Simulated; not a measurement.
Starting geometry of a relaxation: Ga(Me)Cl (intended: SMILES [CH3][Ga][Cl]), torsions set: Cl6-Ga1-C2-H3 = 180 deg.

```xyz
6

Ga     0.8827    -0.6201     1.0767
C     -0.0486     0.6006    -0.4921
H      0.5986     1.4613    -0.6530
H     -1.0055     0.9205    -0.0847
H     -0.1852     0.0382    -1.4116
Cl    -0.2421    -2.4006     1.5647
```
Charge 0, spin multiplicity 2.

Does this structure survive relaxation with B3LYP (VWN5)/def2-TZVP, unrestricted, and what comes out?

After 6 energy evaluations the energy has fallen by 0.123 eV and the intended bonds are there. The end point (Cs): minimum. The set torsions now read -179°.

Final geometry:
Bonds (Å): Ga1–C2 2.035, Ga1–Cl6 2.212, C2–H3 1.087, C2–H4 1.091, C2–H5 1.091; angles (°): C2–Ga1–Cl6 114.4, Ga1–C2–H3 111.1, Ga1–C2–H4 106.9, Ga1–C2–H5 106.9, H3–C2–H4 110.9, H3–C2–H5 111.0, H4–C2–H5 110.0.

At the end point <S²> = 0.75. Bonds are judged by distance (1.2 times the sum of covalent radii, 1.32 for bridging hydrogen, 1.5 where pieces are held stiffly; atoms across a flat four-ring of two O, N, S or halogen bridges, and doubly bridged s-block atoms, are not joined).
